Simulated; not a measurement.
Cartesian coordinates in Å:
```
C -1.299 0.176 -2.314
O -0.628 0.083 -1.107
Y 0.366 -0.049 0.655
N 2.127 1.142 1.019
N -0.317 -1.388 2.202
H -0.659 0.599 -3.100
H -1.640 -0.809 -2.661
H -2.185 0.819 -2.231
H 2.691 1.148 1.861
H 2.561 1.809 0.391
H 0.105 -1.528 3.113
H -1.122 -2.002 2.173
```

Charge 0, multiplicity 1. Y: def2 effective core potential.

Task: List the B3LYP/def2-TZVPP orbital energies in eV (the Gaussian-basis code of the program). (An estimate is asked.)

Result: The calculation gave: Occupied: -519.34, -387.84, -387.84, -277.51, -49.90, -28.92, -28.44, -28.33, -25.57, -21.31, -21.14, -17.48, -12.00, -11.86, -11.63, -11.62, -11.47, -9.06, -8.73, -7.27, -7.06, -6.38, -6.18. Lowest empty: -1.55, 0.22, 0.31, 0.34, 0.54, 0.88, 0.94, 1.43.

B3LYP here is the variant with VWN-RPA as its local correlation; programs differ in this.
